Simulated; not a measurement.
`[ZnH][O][SiH2]Br` + `OC(F)[SiH3]` → `OC(F)[SiH2]Br` + `[SiH3][O][ZnH]`  (redistribution)

Isolated molecules relaxed with PBE0-D4/def2-TZVP; ΔE leaves out vibrations. CBS: MP2 limit from def2 TZ/QZ plus the TZ coupled-cluster correction, frozen cores. Functionals use def2-TZVPP. B3LYP here is the variant with VWN-RPA as its local correlation; programs differ in this. For Br outer-core shells are correlated without core-valence functions, which leaves a few kJ/mol of doubt a bond. Scalar relativity is left out up to krypton. One conformer a species, not always the lowest.

```json
{"level": "PBE-D4", "ΔE (kJ/mol)": "24.3", "difference from CCSD(T)/CBS": "-0.1"}
{"level": "r2SCAN-D4", "ΔE (kJ/mol)": "24.9", "difference from CCSD(T)/CBS": "0.5"}
{"level": "PBE0-D4", "ΔE (kJ/mol)": "24.0", "difference from CCSD(T)/CBS": "-0.4"}
{"level": "B3LYP-D4", "ΔE (kJ/mol)": "21.9", "difference from CCSD(T)/CBS": "-2.5"}
{"level": "ωB97X-V", "ΔE (kJ/mol)": "22.7", "difference from CCSD(T)/CBS": "-1.7"}
{"level": "ωB97M-V", "ΔE (kJ/mol)": "24.3", "difference from CCSD(T)/CBS": "-0.1"}
{"level": "B2PLYP", "ΔE (kJ/mol)": "21.2", "difference from CCSD(T)/CBS": "-3.2"}
{"level": "PBE", "ΔE (kJ/mol)": "23.5", "difference from CCSD(T)/CBS": "-0.9"}
{"level": "r2SCAN", "ΔE (kJ/mol)": "25.0", "difference from CCSD(T)/CBS": "0.6"}
{"level": "PBE0", "ΔE (kJ/mol)": "23.5", "difference from CCSD(T)/CBS": "-0.9"}
{"level": "B3LYP", "ΔE (kJ/mol)": "20.4", "difference from CCSD(T)/CBS": "-4.0"}
{"level": "HF/def2-TZVPP", "ΔE (kJ/mol)": "20.2", "difference from CCSD(T)/CBS": "-4.2"}
{"level": "MP2/def2-TZVPP", "ΔE (kJ/mol)": "21.8", "difference from CCSD(T)/CBS": "-2.6"}
{"level": "SCS-MP2/def2-TZVPP", "ΔE (kJ/mol)": "20.9", "difference from CCSD(T)/CBS": "-3.5"}
{"level": "CCSD/def2-TZVPP", "ΔE (kJ/mol)": "22.2", "difference from CCSD(T)/CBS": "-2.2"}
{"level": "CCSD(T)/def2-TZVPP", "ΔE (kJ/mol)": "23.3", "difference from CCSD(T)/CBS": "-1.1"}
{"level": "HF/def2-QZVPP", "ΔE (kJ/mol)": "19.7", "difference from CCSD(T)/CBS": "-4.7"}
{"level": "MP2/def2-QZVPP", "ΔE (kJ/mol)": "22.2", "difference from CCSD(T)/CBS": "-2.2"}
{"level": "SCS-MP2/def2-QZVPP", "ΔE (kJ/mol)": "21.2", "difference from CCSD(T)/CBS": "-3.2"}
{"level": "HF/CBS(def2)", "ΔE (kJ/mol)": "19.6", "difference from CCSD(T)/CBS": "-4.8"}
{"level": "MP2/CBS(def2)", "ΔE (kJ/mol)": "22.8", "difference from CCSD(T)/CBS": "-1.6"}
{"level": "CCSD/CBS(def2)", "ΔE (kJ/mol)": "23.2", "difference from CCSD(T)/CBS": "-1.2"}
{"level": "CCSD(T)/CBS", "ΔE (kJ/mol)": "24.4", "difference from CCSD(T)/CBS": "0"}
```

Largest T1 diagnostic among the species: 0.016.

Wall-clock times of runs on species here (7 to 9 atoms): PBE-D4/def2-TZVPP single point (4 runs), 1.1 to 3 s each; B3LYP-D4/def2-TZVPP single point (4 runs), 1.9 to 5.5 s each; wB97X-V/def2-TZVPP single point (4 runs), 2.9 to 9.5 s each; wB97M-V/def2-TZVPP single point (4 runs), 3.9 to 13 s each; PBE0-D4/def2-TZVP relaxation (4 runs), 20 to 42 s each; CCSD(T)/def2-TZVPP single point (2 runs), 1.7 to 3 min each. They ran on 2 to 4 threads of Arm Neoverse V1 or Arm Neoverse V2 (where recorded). Some hosts were shared, so the times are rough. The program was a development build.
